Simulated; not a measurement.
Geometry optimisation of WS2(OMe)2 (C₂H₆O₂S₂W).

```yaml
crystal:
  periodic: [false, false, false]
  atoms:
    - {symbol: W, position_ang: [0.512020, -0.005960, 0.369200]}
    - {symbol: S, position_ang: [0.615710, 0.046960, 2.556560]}
    - {symbol: S, position_ang: [2.609010, -0.104580, -0.258680]}
    - {symbol: O, position_ang: [-0.128250, 1.594900, -0.162950]}
    - {symbol: C, position_ang: [-0.301300, 2.967340, -0.346340]}
    - {symbol: H, position_ang: [-0.429530, 3.448300, 0.634460]}
    - {symbol: H, position_ang: [-1.186320, 3.161280, -0.966150]}
    - {symbol: H, position_ang: [0.589420, 3.380540, -0.841790]}
    - {symbol: O, position_ang: [-0.238990, -1.583230, -0.083310]}
    - {symbol: C, position_ang: [-0.469070, -2.954700, -0.203860]}
    - {symbol: H, position_ang: [0.416610, -3.428750, -0.651890]}
    - {symbol: H, position_ang: [-1.343860, -3.141450, -0.840100]}
    - {symbol: H, position_ang: [-0.645440, -3.380650, 0.794860]}
basis:
  gaussian: {orbitals: def2-SVP}
hamiltonian: {xc: pbe, dispersion: d4}
scf: {lower_state_search: "off"}
output: {orbitals: {seedname: orbitals}}
relax: {f_tol: 0.02, max_steps: 100}
```

```sh
$ dft run in.yaml --threads 4 --pin off --events-out ev --progress --plain --max-ram 8704MiB
```

Shortened log:

```
Functional definition: PBE
mean field -29740.37382109 eV, -1092.9385791757 hartree, gradient 2.8e-6 eV, S^2 0.000000; 0 other end points of the search recorded, 0 dependent functions left out
relax step   1: F+E_penalty+E_count = -29740.76552048 eV  Δ(F+E_penalty+E_count) = +0.000e0 eV  max|allowed force component| = 3.101e0 eV/Å  Δτ_max = 0.0000 Å  (21 SCF iters, accepted)
mean field -29740.58148037 eV, -1092.9462105134 hartree, gradient 2.0e-6 eV, S^2 0.000000; 0 other end points of the search recorded, 0 dependent functions left out
relax step   2: F+E_penalty+E_count = -29740.96629709 eV  Δ(F+E_penalty+E_count) = -2.008e-1 eV  max|allowed force component| = 3.159e-1 eV/Å  Δτ_max = 0.1728 Å  (27 SCF iters, accepted)
mean field -29740.62376881 eV, -1092.9477645849 hartree, gradient 3.0e-6 eV, S^2 0.000000; 0 other end points of the search recorded, 0 dependent functions left out
relax step   3: F+E_penalty+E_count = -29741.00720224 eV  Δ(F+E_penalty+E_count) = -4.091e-2 eV  max|allowed force component| = 1.873e-1 eV/Å  Δτ_max = 0.1011 Å  (22 SCF iters, accepted)
mean field -29740.63591544 eV, -1092.9482109655 hartree, gradient 2.9e-6 eV, S^2 0.000000; 0 other end points of the search recorded, 0 dependent functions left out
relax step   4: F+E_penalty+E_count = -29741.02085424 eV  Δ(F+E_penalty+E_count) = -1.365e-2 eV  max|allowed force component| = 8.920e-2 eV/Å  Δτ_max = 0.0407 Å  (22 SCF iters, accepted)
mean field -29740.66015788 eV, -1092.9491018587 hartree, gradient 1.1e-6 eV, S^2 0.000000; 0 other end points of the search recorded, 0 dependent functions left out
relax step   5: F+E_penalty+E_count = -29741.04983341 eV  Δ(F+E_penalty+E_count) = -2.898e-2 eV  max|allowed force component| = 1.971e-1 eV/Å  Δτ_max = 0.1578 Å  (29 SCF iters, accepted)
mean field -29740.66063998 eV, -1092.9491195753 hartree, gradient 1.2e-6 eV, S^2 0.000000; 0 other end points of the search recorded, 0 dependent functions left out
relax step   6: F+E_penalty+E_count = -29741.05058168 eV  Δ(F+E_penalty+E_count) = -7.483e-4 eV  max|allowed force component| = 2.062e-1 eV/Å  Δτ_max = 0.0066 Å  (23 SCF iters, accepted)
mean field -29740.65680539 eV, -1092.9489786570 hartree, gradient 1.4e-6 eV, S^2 0.000000; 0 other end points of the search recorded, 0 dependent functions left out
relax step   7: F+E_penalty+E_count = -29741.05183953 eV  Δ(F+E_penalty+E_count) = -1.258e-3 eV  max|allowed force component| = 4.370e-1 eV/Å  Δτ_max = 0.1951 Å  (29 SCF iters, accepted)
mean field -29740.66867779 eV, -1092.9494149595 hartree, gradient 1.7e-6 eV, S^2 0.000000; 0 other end points of the search recorded, 0 dependent functions left out
relax step   8: F+E_penalty+E_count = -29741.06479055 eV  Δ(F+E_penalty+E_count) = -1.295e-2 eV  max|allowed force component| = 1.591e-2 eV/Å  Δτ_max = 0.0188 Å  (23 SCF iters, accepted)
Total energy: -29741.06485298 eV, -1092.9639741291 hartree
Atom 0 at     0.452086    -0.005200     0.328439 Å, force     0.012204     0.000926    -0.005516 eV/Å
Atom 1 at     0.492623     0.088355     2.486414 Å, force    -0.002637    -0.000680    -0.003088 eV/Å
Atom 2 at     2.498893    -0.123359    -0.353600 Å, force    -0.014855     0.000628     0.003206 eV/Å
Atom 3 at    -0.346428     1.546211    -0.345792 Å, force    -0.001884    -0.015907    -0.000420 eV/Å
Atom 4 at    -0.254223     2.954443    -0.312672 Å, force    -0.007855    -0.001220    -0.005926 eV/Å
Atom 5 at    -0.337761     3.324093     0.732007 Å, force     0.001699    -0.000019     0.003649 eV/Å
Atom 6 at    -1.083408     3.378639    -0.916346 Å, force     0.007997    -0.007148     0.005242 eV/Å
Atom 7 at     0.715228     3.288817    -0.740845 Å, force     0.001321    -0.001619     0.000941 eV/Å
Atom 8 at    -0.472625    -1.536580    -0.218553 Å, force     0.002313     0.015696    -0.001786 eV/Å
Atom 9 at    -0.421587    -2.946568    -0.171413 Å, force    -0.009157     0.001428    -0.002649 eV/Å
Atom 10 at     0.533555    -3.315272    -0.603626 Å, force     0.003783     0.001813     0.000191 eV/Å
Atom 11 at    -1.269109    -3.352105    -0.762195 Å, force     0.005948     0.005577     0.005736 eV/Å
Atom 12 at    -0.507234    -3.301474     0.878192 Å, force     0.001122     0.000525     0.000418 eV/Å
Dipole moment:    -0.472909     0.005801    -0.340864 e Å
Checks for a lower state left out: stability, starts, cluster_reference, orbital_swaps, neighbouring_geometries, increment
```

Hardware: 4 threads of Intel Xeon Platinum 8259CL on a shared host. Wall time 22 s.

In the def2 sets W takes a core potential; there is no spin–orbit coupling.
